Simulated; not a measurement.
Reactions of C2H8Cl2GeSi, SMILES `Cl[SiH](Cl)C[CH2][GeH3]`.

Isolated molecules relaxed with PBE0-D4/def2-TZVP; ΔE leaves out vibrations. CCSD(T)/CBS adds triple-zeta CCSD(T) − MP2 to the extrapolated MP2 energy (def2 sets, frozen cores). This one scheme is used for every species. Functionals use def2-TZVPP. def2 core potentials past Kr. For Ge, Sn outer-core shells are correlated without core-valence functions, which leaves a few kJ/mol of doubt a bond. Scalar relativity is left out up to krypton. Each species was taken in one conformer, which may not be the lowest.

```csv
reaction,B2PLYP (kcal/mol),ωB97M-V (kcal/mol),HF/CBS(def2) (kcal/mol)
`Cl[SiH](Cl)C[CH2][GeH3]` + H–F → `F[CH2][GeH3]` + `C[SiH](Cl)Cl`,9.1,10.8,4.6
`Cl[SiH](Cl)C[CH2][GeH3]` + `N[SiH](O)O` → `O[SiH](O)N[SiH](Cl)Cl` + `C[CH2][GeH3]`,-18.2,-17.4,-21.5
`Cl[SiH](Cl)C[CH2][GeH3]` + `[F][SnH]([F])[F]` → `[F][Sn]([F])([F])[GeH3]` + `CC[SiH](Cl)Cl`,-23.0,-21.2,-22.7
`Cl[SiH](Cl)C[CH2][GeH3]` + `BNC=C` → `B[N]([GeH3])C=C` + `CC[SiH](Cl)Cl`,-5.0,-4.2,-6.1
`Cl[SiH](Cl)C[CH2][GeH3]` + silanol → `[SiH3]O[SiH](Cl)Cl` + `C[CH2][GeH3]`,-31.7,-29.5,-37.5
`Cl[SiH](Cl)C[CH2][GeH3]` + `O[SiH2]O` → `O[SiH2][O][GeH3]` + `CC[SiH](Cl)Cl`,-15.7,-13.8,-21.2
`Cl[SiH](Cl)C[CH2][GeH3]` + `CNBF` → `C[N]([GeH3])BF` + `CC[SiH](Cl)Cl`,-6.2,-5.2,-7.9
`Cl[SiH](Cl)C[CH2][GeH3]` + CH₃OH → `CO[SiH](Cl)Cl` + `C[CH2][GeH3]`,-28.9,-26.8,-32.8
`Cl[SiH](Cl)C[CH2][GeH3]` + `[NH2][GeH2][Cl]` → `[Cl][GeH2][NH][SiH](Cl)Cl` + `C[CH2][GeH3]`,-17.1,-16.1,-20.1
`Cl[SiH](Cl)C[CH2][GeH3]` + `C[SiH2]C#N` → `C[SiH]([GeH3])C#N` + `CC[SiH](Cl)Cl`,-9.8,-8.9,-9.2
```

Question: Give the CCSD(T)/CBS values in the same order. (An estimate is asked.)

Answer: Computed: 14.3, -17.3, -21.0, -4.9, -29.9, -13.0, -5.2, -26.7, -16.7, -8.7 kcal/mol.

Largest T1 diagnostic: 0.015, for `[F][SnH]([F])[F]`.

Wall-clock times of runs on species here (2 to 14 atoms): PBE0-D4/def2-TZVPP single point (24 runs), 0.15 to 13 s each on 2 to 4 threads, plus one NVIDIA H100 GPU for 4 of the runs; PBE0-D4/def2-TZVP vibrational analysis (20 runs), 1.2 s to 5.5 min each on 2 to 4 threads, plus one NVIDIA H100 GPU for one of the runs. They ran on various AMD EPYC, Arm Neoverse and Intel Xeon processors (where recorded). Some hosts and some GPUs were shared, and the program was a development build.
